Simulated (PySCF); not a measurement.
Someone meant to run CCSD/6-31G** (PySCF) on F, charge -1, singlet.

Here is a job for PySCF.
```python
from pyscf import gto, scf, cc

mol = gto.M(
    atom='''
F     0.00000000    0.00000000    0.00000000
''',
    basis='6-31g**',
    charge=-1,
    verbose=4,
)

mf = scf.RHF(mol)
mf.kernel()

mycc = cc.CCSD(mf)
mycc.max_cycle = 3
mycc.kernel()
print('E(CCSD) = %.10f' % mycc.e_tot)
```

What the program printed (banner, timings and long lists left out):

```
diis_start_cycle = 1
diis_space = 8
diis_damp = 0
SCF conv_tol = 1e-09
SCF conv_tol_grad = None
SCF max_cycles = 50
direct_scf = True
direct_scf_tol = 1e-13
Set gradient conv threshold to 3.16228e-05
Initial guess from minao.
init E= -98.9952075031686
  HOMO = -0.614591153096209  LUMO = 1.41751195876496  gap/eV = 55.29634
cycle= 1 E= -99.2679291073734  delta_E= -0.273  |g|= 0.746  |ddm|= 0.404
  HOMO = 0.0721414422702011  LUMO = 2.12479965023054  gap/eV = 55.85567
cycle= 2 E= -99.3268878659564  delta_E= -0.059  |g|= 0.403  |ddm|= 0.593
  HOMO = -0.0763494497068537  LUMO = 1.99167579400894  gap/eV = 56.27383
cycle= 3 E= -99.3501775475617  delta_E= -0.0233  |g|= 0.00387  |ddm|= 0.203
  HOMO = -0.0779241434084124  LUMO = 1.9925830397993  gap/eV = 56.34137
cycle= 4 E= -99.3501805145063  delta_E= -2.97e-06  |g|= 0.000709  |ddm|= 0.00307
  HOMO = -0.0777278334901856  LUMO = 1.99255298310913  gap/eV = 56.33521
cycle= 5 E= -99.3501805976212  delta_E= -8.31e-08  |g|= 1.23e-05  |ddm|= 0.000594
  HOMO = -0.077746594869989  LUMO = 1.99257024640389  gap/eV = 56.33619
cycle= 6 E= -99.3501805976319  delta_E= -1.07e-11  |g|= 5.93e-09  |ddm|= 4.74e-06
  HOMO = -0.0777465870744304  LUMO = 1.99257024284521  gap/eV = 56.33619
Extra cycle  E= -99.3501805976319  delta_E= 1.42e-14  |g|= 2.54e-09  |ddm|= 3.67e-09
converged SCF energy = -99.3501805976319

******** <class 'pyscf.cc.ccsd.CCSD'> ********
CC2 = 0
CCSD nocc = 5, nmo = 14
max_cycle = 3
direct = 0
conv_tol = 1e-07
conv_tol_normt = 1e-05
diis_space = 6
diis_start_cycle = 0
diis_start_energy_diff = 1e+09
Init t2, MP2 energy = -99.5270209179036  E_corr(MP2) -0.176840320271656
Init E_corr(CCSD) = -0.176840320271656
cycle = 1  E_corr(CCSD) = -0.177168935467685  dE = -0.000328615196  norm(t1,t2) = 0.014535
cycle = 2  E_corr(CCSD) = -0.178908957849688  dE = -0.00174002238  norm(t1,t2) = 0.00387899
cycle = 3  E_corr(CCSD) = -0.179379741855052  dE = -0.000470784005  norm(t1,t2) = 0.00129371
CCSD not converged
E(CCSD) = -99.52956033948696  E_corr = -0.1793797418550516
E(CCSD) = -99.5295603395
```

Problem. Diagnose this run.

Solution. mycc.max_cycle is too small. The run doesn't converge: `CCSD not converged`. Mend: leave the default.
```diff
 mycc = cc.CCSD(mf)
-mycc.max_cycle = 3
 mycc.kernel()
```
The mended run converges to -99.52962 Eh.
